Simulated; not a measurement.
Species: Sc₂Cl₆, net charge 0, singlet state. SMILES: [Sc]([Cl])([Cl])[Cl].[Cl][Sc]([Cl])[Cl]
Geometry from a B3LYP-D3(BJ)/def2-TZVP optimisation:
```xyz
8

Sc     1.7801    -0.0260    -0.0071
Sc    -1.7801     0.0260     0.0071
Cl     0.0252     1.7256    -0.0042
Cl     2.9781    -0.0387     1.9201
Cl     2.9627    -0.0479    -1.9437
Cl    -0.0252    -1.7256     0.0042
Cl    -2.9627     0.0479     1.9437
Cl    -2.9781     0.0387    -1.9201
```

Property: atomisation energy (electronic, to ground-state atoms), in kJ/mol. Correlated levels leave the core frozen unless marked. UHF or UKS for open shells. Spin-orbit coupling is left out. The frozen core is the preceding noble-gas configuration, with the filled d and f shells of earlier blocks. Non-relativistic. 

```json
[
 {"level": "BLYP-D4/def2-TZVPD", "program": "unnamed code + dftd4", "atomisation energy (kJ/mol)": "3067.3"},
 {"level": "r2SCAN-D3(BJ)/def2-TZVPD", "program": "unnamed code + dftd3", "atomisation energy (kJ/mol)": "3197.1"},
 {"level": "PBE0-D4/def2-TZVPD", "program": "unnamed code + dftd4", "atomisation energy (kJ/mol)": "3093.5"},
 {"level": "PBE0/def2-TZVPD", "program": "unnamed code", "atomisation energy (kJ/mol)": "3055.9"},
 {"level": "PBE-QIDH/def2-TZVPD", "program": "unnamed code", "atomisation energy (kJ/mol)": "3063.3"},
 {"level": "SCS-MP2/def2-SVP", "program": "unnamed code", "atomisation energy (kJ/mol)": "2891.3"}
]
```
